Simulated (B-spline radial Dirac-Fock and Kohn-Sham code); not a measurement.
## Elastic and transport cross sections of bohrium for positrons

The computed values come from a radial B-spline solver: relativistic (Dirac) partial waves in the static field of the Dirac-Fock atom, without polarisation or absorption potentials. σ_tr1 and σ_tr2 weight the cross section with 1 − P₁ and 1 − P₂ of cos θ; "backward" is the share scattered beyond 90°.

```
energy (eV)  σ (a₀²)  σ_tr1 (a₀²)  σ_tr2 (a₀²)  σ/σ_tr1  backward (%)
        353     16.1         2.38         4.13     6.79           4.1
        521        ?            ?            ?        ?             ?
        528     13.9         1.77         3.11     7.89           3.4
       1000     10.9         1.07         1.94     10.1           2.5
       4460     5.68        0.271        0.542     21.0          0.96
       5120     5.32        0.234        0.473     22.7          0.87
       7600     4.40        0.153        0.315     28.8          0.65
       8810     4.09        0.130        0.270     31.6          0.58
       9930     3.85        0.113        0.237     34.0          0.52
      16500     2.96       0.0619        0.134     47.8          0.33
      23500     2.44       0.0397       0.0882     61.5          0.24
      23600     2.44       0.0395       0.0877     61.7          0.24
      35800     1.93       0.0228       0.0521     84.8          0.15
      44600     1.71       0.0169       0.0392      101          0.12
      62000     1.42       0.0107       0.0253      133         0.083
     147000    0.894      0.00303      0.00760      295         0.027
```

Task: Fill in the row for 521 eV.

Result: σ = 14.0 a₀², σ_tr1 = 1.78 a₀², σ_tr2 = 3.14 a₀², σ/σ_tr1 = 7.85, backward 3.4 %. The ratio σ/σ_tr1 is roughly the number of elastic collisions that randomise the direction.
